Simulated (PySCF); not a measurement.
boron atom (B), doublet.

Here is a job for PySCF.
```python
from pyscf import gto, scf, dft

mol = gto.Mole()
mol.atom = '''
    B     0.000000    0.000000    0.000000
'''
mol.basis = '6-311g**'
mol.charge = 0
mol.spin = 1
mol.verbose = 4
mol.build()

mf = dft.UKS(mol)
mf.xc = 'pw6b95'
mf.kernel()
```

Question: Give the HOMO energy at the level PW6B95/6-311G** run with PySCF.

Answer: -5.25 eV

Question: Estimate the <S^2> that PW6B95/6-311G** returns for this input.

Answer: 0.752

These values belong to the state on which the SCF converged, which isn't shown to be the lowest.
